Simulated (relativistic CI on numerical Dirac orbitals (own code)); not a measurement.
Electric-dipole lines of Pa⁸⁴⁺

Computed by Dirac-Coulomb-Breit CI, separate exchange-only KLI orbitals for each configuration, QED by a radiative potential, unscaled Slater integrals (own radial code, finite nucleus).

Configuration list (outside the closed core 1s2): 2s²2p³, 2s2p⁴, 2p⁵, 2s²2p²3s, 2s²2p²3p, 2p⁴3s, 2s²2p²3d, 2p⁴3p, 2p⁴3d, 2s2p³3s, 2s2p³3p, 2s2p³3d, 2s²2p²4s, 2s²2p²4p, 2s²2p²4d, 2s²2p²4f. Levels of other configurations are missing.

```
λ vac (nm)                Lower                 Upper   A (s⁻¹)  E lower (eV)  E upper (eV)
   0.06716    2s²2p³ ²D°5/2 [3]  2s²2p²3d ²F7/2 [127]  3.59e+15        3759.4       22220.3
   0.06736    2s²2p³ ²P°3/2 [1]   2s²2p²3d ²D3/2 [49]  4.13e+15           0.0       18407.2
   0.06738    2s²2p³ ²P°3/2 [1]   2s²2p²3d ²D5/2 [48]  4.66e+15           0.0       18401.3
   0.06743      2s2p⁴ ⁴P5/2 [5]  2s2p³3d ⁴D°5/2 [159]  4.09e+15        4230.8       22618.9
   0.06745      2s2p⁴ ⁴P5/2 [5]  2s2p³3d ⁴F°7/2 [157]  3.31e+15        4230.8       22612.8
   0.08295     2s2p⁴ ²D5/2 [10]  2s2p³3d ²F°7/2 [200]  3.50e+15        8054.6       23001.3
   0.08308    2s²2p³ ⁴S°3/2 [2]   2s²2p²3d ²D5/2 [55]  3.47e+15        3738.0       18660.6
   0.08309    2s²2p³ ²P°3/2 [8]  2s²2p²3d ²P3/2 [143]  5.01e+15        7588.4       22510.8
   0.08310    2s²2p³ ²P°3/2 [8]  2s²2p²3d ²D5/2 [142]  3.97e+15        7588.4       22508.0
   0.08316    2s²2p³ ²D°5/2 [3]   2s²2p²3d ²F7/2 [56]  4.82e+15        3759.4       18668.8
   0.08317    2s²2p³ ⁴S°3/2 [2]   2s²2p²3d ²F5/2 [54]  1.96e+15        3738.0       18644.5
   0.08339    2s²2p³ ²P°3/2 [1]   2s²2p²3d ²D5/2 [20]  3.51e+15           0.0       14868.7
   0.08342      2s2p⁴ ⁴P5/2 [5]   2s2p³3d ⁴D°7/2 [77]  4.78e+15        4230.8       19094.2
   0.08345      2s2p⁴ ⁴P5/2 [5]   2s2p³3d ⁴D°5/2 [75]  2.66e+15        4230.8       19088.4
   0.08348     2s2p⁴ ²D5/2 [10]  2s2p³3d ²D°5/2 [194]  4.36e+15        8054.6       22906.2
   0.08354      2s2p⁴ ⁴P3/2 [9]  2s2p³3d ⁴D°5/2 [185]  3.80e+15        8010.8       22852.7
   0.08357      2s2p⁴ ²P3/2 [7]   2s2p³3d ²D°5/2 [81]  5.02e+15        4377.2       19212.9
   0.08357     2s2p⁴ ²D5/2 [10]  2s2p³3d ²F°7/2 [191]  2.96e+15        8054.6       22889.9
   0.24140  2s²2p²3d ²D3/2 [19]  2s²2p²4f ²F°5/2 [86]  7.38e+14       14594.6       19730.6
   0.25235  2s²2p²3d ²D5/2 [20]  2s²2p²4f ²F°7/2 [87]  7.51e+14       14868.7       19782.0
```

Terms are leading LS components. Brackets give the number of a level in order of energy, since labels repeat. The list gives strong lines, with weight on those to low levels, without lines whose two gauges differ by over a factor of 2.5, among the lowest 200 of 359 levels, so that lines to higher ones, which can be the strongest, are missing. Levels whose partners in the same complex of configurations lie outside the list can be far off, and so can their lines. Rates are taken at the computed energies, electric ones in the length gauge.

At this charge energies of transitions that change n are usually good to better than 1 %, and those within a shell (Δn = 0) to a few per cent.

LS names give the leading component of a level, which can be under half, so a name can repeat, a term be missing and a line seem to break the LS rules.

Time and hardware: the calculation behind this needed 0.6 s of wall time on one thread (processor not recorded).
